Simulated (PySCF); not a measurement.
An equivalent PySCF input for Ds⁷⁵⁺ (darmstadtium, charge +75), [Ar] 3d10 4s2 4p5, 2P determinant, with scalar relativity by spin-free X2C-1e:

```python
from pyscf import gto, scf, dft, mp, cc
mol = gto.M(atom="Ds 0 0 0", charge=75, spin=1, symmetry="D2h",
            basis=gto.etbs([(0, 17, 14, 2.5), (1, 14, 19, 2.5), (2, 7, 33, 2.5), (3, 4, 89, 2.7), (4, 4, 130, 2.7)]),
            nucmod="G")
mol.nucprop = {"Ds": {"mass": 282}}
mol.build()
mf = scf.UHF(mol).sfx2c1e()
mf.irrep_nelec = {'Ag': (6, 6), 'B1g': (1, 1), 'B2g': (1, 1), 'B3g': (1, 1), 'B1u': (3, 3), 'B2u': (3, 3), 'B3u': (3, 2)}
mf.kernel()
```

It reaches the same state as the run whose output follows, and the same energy. The run itself started from symmetry-adapted Hartree-Fock orbitals and held the occupation by maximum overlap, so the iterations belong to that start.

```
SCF conv_tol = 1e-09
number electrons alpha = 18  beta = 17
cycle= 1 E= -39394.3697066748  delta_E= -0.0065  |g|= 0.0454  |ddm|= 0.0338
cycle= 2 E= -39394.3697381476  delta_E= -3.15e-05  |g|= 0.0036  |ddm|= 0.00252
cycle= 3 E= -39394.369738346  delta_E= -1.98e-07  |g|= 3.68e-05  |ddm|= 0.000211
cycle= 4 E= -39394.3697383461  delta_E= -4.37e-11  |g|= 2.07e-06  |ddm|= 1.17e-06
converged SCF energy = -39394.3697383461  <S^2> = 0.75017593  2S+1 = 2.0001759
```

Spin-orbit coupling, absent here, splits the open shell strongly.

Run time: the PySCF run behind this needed 33 s of wall time on one thread of Arm Neoverse N1. The host was shared with other jobs. Work shared with other runs, such as the integrals, isn't counted.
